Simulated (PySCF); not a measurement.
Compound: C₄H₇ClGe.
Bonds: C1–C2 (double), C2–Ge3, Ge3–Cl4, Ge3–C5, C5–C6 (double). Hydrogens: H7, H8 on C1; H9 on C2; H10 on Ge3; H11 on C5; H12, H13 on C6.

Level: B3LYP/def2-SVPD in PySCF, non-relativistic, on one gas-phase PBE0-D3(BJ)/def2-SVP geometry that isn't relaxed in the solvent. The solvent is an IEF-PCM continuum (van der Waals radii × 1.2), and excitations are vertical TDDFT with non-equilibrium linear response and a frozen core. Specific hydrogen bonds and non-electrostatic terms are outside this model. Spin–orbit coupling is left out although an atom past zinc is present.

Gas-phase singlets (H = HOMO, L = LUMO):

```json
{"state": "S1", "E (eV)": "5.816", "λ (nm)": "213", "f": "0.008", "leading configurations": "H→L 67%, H-2→L 11%"}
{"state": "S2", "E (eV)": "6.135", "λ (nm)": "202", "f": "0.003", "leading configurations": "H-2→L 81%, H→L 11%"}
{"state": "S3", "E (eV)": "6.227", "λ (nm)": "199", "f": "0.043", "leading configurations": "H-3→L 43%, H-1→L 38%"}
{"state": "S4", "E (eV)": "6.370", "λ (nm)": "195", "f": "0.013", "leading configurations": "H-1→L+1 33%, H-2→L+1 23%"}
{"state": "S5", "E (eV)": "6.509", "λ (nm)": "190", "f": "0.005", "leading configurations": "H-2→L+1 61%, H-1→L+1 25%"}
```

Question: How does the list change in dichloromethane (ε = 8.93)?

Answer: 
```tsv
state	E (eV)	λ (nm)	f	leading configurations	change by rank (eV)
S1	5.826	213	0.018	H→L 74%, H-2→L 10%	+0.010
S2	6.207	200	0.007	H-2→L 63%, H-1→L 14%	+0.072
S3	6.313	196	0.134	H-1→L 36%, H-2→L 18%	+0.086
S4	6.449	192	0.019	H-1→L+1 30%, H-3→L 25%	+0.079
S5	6.602	188	0.002	H-2→L+1 52%, H-3→L 19%	+0.093
```

Question: Give the list for acetone (ε = 20.49), n² = 1.85.

Answer: 
```json
{"state": "S1", "E (eV)": "5.827", "λ (nm)": "213", "f": "0.017", "leading configurations": "H→L 75%, H-2→L 10%", "change by rank (eV)": "+0.011"}
{"state": "S2", "E (eV)": "6.212", "λ (nm)": "200", "f": "0.008", "leading configurations": "H-2→L 60%, H-1→L 15%", "change by rank (eV)": "+0.077"}
{"state": "S3", "E (eV)": "6.325", "λ (nm)": "196", "f": "0.122", "leading configurations": "H-1→L 33%, H-2→L 21%", "change by rank (eV)": "+0.098"}
{"state": "S4", "E (eV)": "6.454", "λ (nm)": "192", "f": "0.025", "leading configurations": "H-1→L+1 29%, H-3→L 22%", "change by rank (eV)": "+0.084"}
{"state": "S5", "E (eV)": "6.612", "λ (nm)": "188", "f": "0.003", "leading configurations": "H-2→L+1 51%, H-3→L 20%", "change by rank (eV)": "+0.103"}
```

Question: How do the frontier levels move from gas to acetone?

Answer: 
| orbital | gas (eV) | solvent (eV) | change (eV) |
| --- | --- | --- | --- |
| LUMO+2 | 0.14 | 0.21 | +0.07 |
| LUMO+1 | -0.75 | -0.63 | +0.12 |
| LUMO | -1.19 | -1.05 | +0.14 |
| HOMO | -7.88 | -7.75 | +0.13 |
| HOMO-1 | -8.03 | -7.91 | +0.12 |
| HOMO-2 | -8.27 | -8.30 | -0.03 |
| HOMO-3 | -8.40 | -8.53 | -0.13 |

The HOMO–LUMO gap goes from 6.69 to 6.70 eV.

Hardware: Arm Neoverse N1, one thread, on a shared host. Cost: 43 s. This is the whole response run at B3LYP/def2-SVPD in acetone, SCF included.

The values belong to the conformer `[CH2:1]=[CH:2][GeH:3]([Cl:4])[CH:5]=[CH2:6]`: C1–C2–Ge3–Cl4 -115°, C2–Ge3–C5–C6 118°.
